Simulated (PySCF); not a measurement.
# Broadened absorption spectrum of C3H8N2Si

Compound: C₃H₈N₂Si.
Z-matrix (Å and degrees, GFN2-xTB geometry), rows numbered from 1:
```
C 
N   1  1.4271
C   2  1.2580  1  120.99
Si  3  1.8869  2  119.48  1   178.67
C   4  1.9138  3  106.46  2   -99.96
N   5  1.2576  4  129.22  3  -119.95
H   1  1.0911  2  108.12  3   122.68
H   1  1.0913  2  108.13  3  -121.14
H   1  1.1000  2  113.69  3     0.71
H   3  1.1052  2  120.92  1    -0.12
H   4  1.4700  3  109.04  2   143.57
H   4  1.4583  3  111.36  2    18.51
H   5  1.0910  4  116.67  3    60.25
H   6  1.0205  5  115.20  4     0.19
```

Method used: TDDFT CAM-B3LYP/def2-SVPD, vertical, gas phase, core orbitals frozen in the response in PySCF.

Computed states:

```json
{"state": "S1", "E (eV)": "4.15", "f": "0.0043"}
{"state": "S2", "E (eV)": "4.38", "f": "0.0023"}
{"state": "S3", "E (eV)": "6.06", "f": "0.048"}
{"state": "S4", "E (eV)": "6.48", "f": "0.092"}
{"state": "S5", "E (eV)": "6.83", "f": "0.061"}
{"state": "S6", "E (eV)": "7.04", "f": "0.012"}
{"state": "S7", "E (eV)": "7.21", "f": "0.0083"}
{"state": "S8", "E (eV)": "7.33", "f": "0.0002"}
```

Broadening: Gaussians 0.5 eV wide at half height, area fixed by f = 4.319×10⁻⁹ ∫ε dν̃. The width is an assumption, not a result. The curve ends short of the highest state used, and states not computed would add to its high-energy end.

(1) What does the envelope look like, and where are its maxima?

(2) On this curve, what absorbance would a 10⁻⁵ mol/L sample give at 280 nm over a 1 cm path?

(3) Coming from long wavelengths, where does ε first pass 100 L mol⁻¹ cm⁻¹?

Answers

(1) 
```json
{"E (eV)": "3.40", "ε (L mol⁻¹ cm⁻¹)": "0"}
{"E (eV)": "3.54", "ε (L mol⁻¹ cm⁻¹)": "4"}
{"E (eV)": "3.69", "ε (L mol⁻¹ cm⁻¹)": "23"}
{"E (eV)": "3.83", "ε (L mol⁻¹ cm⁻¹)": "79"}
{"E (eV)": "3.98", "ε (L mol⁻¹ cm⁻¹)": "190"}
{"E (eV)": "4.12", "ε (L mol⁻¹ cm⁻¹)": "288"}
{"E (eV)": "4.27", "ε (L mol⁻¹ cm⁻¹)": "306"}
{"E (eV)": "4.41", "ε (L mol⁻¹ cm⁻¹)": "233"}
{"E (eV)": "4.56", "ε (L mol⁻¹ cm⁻¹)": "123"}
{"E (eV)": "4.70", "ε (L mol⁻¹ cm⁻¹)": "48"}
{"E (eV)": "4.85", "ε (L mol⁻¹ cm⁻¹)": "12"}
{"E (eV)": "4.99", "ε (L mol⁻¹ cm⁻¹)": "2"}
{"E (eV)": "5.14", "ε (L mol⁻¹ cm⁻¹)": "0"}
{"E (eV)": "5.28", "ε (L mol⁻¹ cm⁻¹)": "3"}
{"E (eV)": "5.43", "ε (L mol⁻¹ cm⁻¹)": "34"}
{"E (eV)": "5.57", "ε (L mol⁻¹ cm⁻¹)": "190"}
{"E (eV)": "5.72", "ε (L mol⁻¹ cm⁻¹)": "754"}
{"E (eV)": "5.86", "ε (L mol⁻¹ cm⁻¹)": "1778"}
{"E (eV)": "6.01", "ε (L mol⁻¹ cm⁻¹)": "3001"}
{"E (eV)": "6.15", "ε (L mol⁻¹ cm⁻¹)": "3921"}
{"E (eV)": "6.30", "ε (L mol⁻¹ cm⁻¹)": "5020"}
{"E (eV)": "6.44", "ε (L mol⁻¹ cm⁻¹)": "6007"}
{"E (eV)": "6.59", "ε (L mol⁻¹ cm⁻¹)": "6180"}
{"E (eV)": "6.73", "ε (L mol⁻¹ cm⁻¹)": "5602"}
```

Maxima: 294 nm (4.22 eV), ε about 310, made up of S1 (70%) and S2 (30%); 190 nm (6.54 eV), ε about 6200, made up of S4 (76%) and S5 (20%) (ε in L mol⁻¹ cm⁻¹; maxima over ε = 5, shares over 10%).

(2) 280 nm is 4.428 eV, where ε is about 220 L mol⁻¹ cm⁻¹, so A = ε c l ≈ 0.0022 (Beer–Lambert, with the gas-phase spectrum and the assumed width).

(3) At about 321 nm (3.86 eV), 0.29 eV below S1.

One conformer stands for the species.

Run time: the TDDFT CAM-B3LYP/def2-SVPD run behind this (14 atoms in its input) needed 55 s on one thread of Arm Neoverse N1, with a peak memory of 0.84 GiB. The host was shared with other jobs.
